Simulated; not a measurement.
Values are calculated unless marked as measured or tabulated.
All-electron atom: Cn17+ in [Hg] 5f14 6p(1/2: 1, 3/2: 0) (not the ground configuration). Level of theory: Dirac Kohn-Sham, PBE, spin-unpolarised, spherical densities, finite nucleus; Fermi nuclear charge, rms radius 6.07 fm (estimated from 0.836 A^(1/3) + 0.57 fm) (a radial shooting solver on a logarithmic mesh with Libxc functionals).

Unscreened Slater integrals over Kohn-Sham orbitals (eV). Large and small components are both included. Empty in this configuration: 6p3/2.

\begin{tabular}{lr}
integral & value \\ \hline
F0(5f7/2,5f7/2) & 35.810 \\
F2(5f7/2,5f7/2) & 18.504 \\
F4(5f7/2,5f7/2) & 12.457 \\
F6(5f7/2,5f7/2) & 9.3093 \\
F0(5f7/2,5f5/2) & 36.145 \\
F2(5f7/2,5f5/2) & 18.654 \\
F4(5f7/2,5f5/2) & 12.554 \\
G2(5f7/2,5f5/2) & 18.592 \\
G4(5f7/2,5f5/2) & 12.518 \\
G6(5f7/2,5f5/2) & 9.3554 \\
F0(5f7/2,6p1/2) & 29.586 \\
G4(5f7/2,6p1/2) & 6.3744 \\
F0(5f7/2,6s1/2) & 30.494 \\
G3(5f7/2,6s1/2) & 7.9875 \\
F0(5f7/2,6p3/2) & 26.479 \\
F2(5f7/2,6p3/2) & 10.957 \\
G2(5f7/2,6p3/2) & 4.5741 \\
G4(5f7/2,6p3/2) & 3.8850 \\
F0(5f5/2,5f5/2) & 36.494 \\
F2(5f5/2,5f5/2) & 18.824 \\
F4(5f5/2,5f5/2) & 12.669 \\
F0(5f5/2,6p1/2) & 29.743 \\
G2(5f5/2,6p1/2) & 7.8265 \\
F0(5f5/2,6s1/2) & 30.669 \\
G3(5f5/2,6s1/2) & 7.6993 \\
F0(5f5/2,6p3/2) & 26.591 \\
F2(5f5/2,6p3/2) & 10.822 \\
G2(5f5/2,6p3/2) & 4.3399 \\
G4(5f5/2,6p3/2) & 3.7210 \\
F0(6p1/2,6p1/2) & 26.490 \\
F0(6p1/2,6s1/2) & 27.055 \\
G1(6p1/2,6s1/2) & 18.922 \\
F0(6p1/2,6p3/2) & 24.361 \\
G2(6p1/2,6p3/2) & 11.465 \\
F0(6s1/2,6s1/2) & 27.674 \\
F0(6s1/2,6p3/2) & 24.752 \\
G1(6s1/2,6p3/2) & 13.620 \\
F0(6p3/2,6p3/2) & 22.851 \\
F2(6p3/2,6p3/2) & 12.622 \\
\end{tabular}

Cost: the run behind this took 0.15 s of wall time on one thread (processor not recorded).
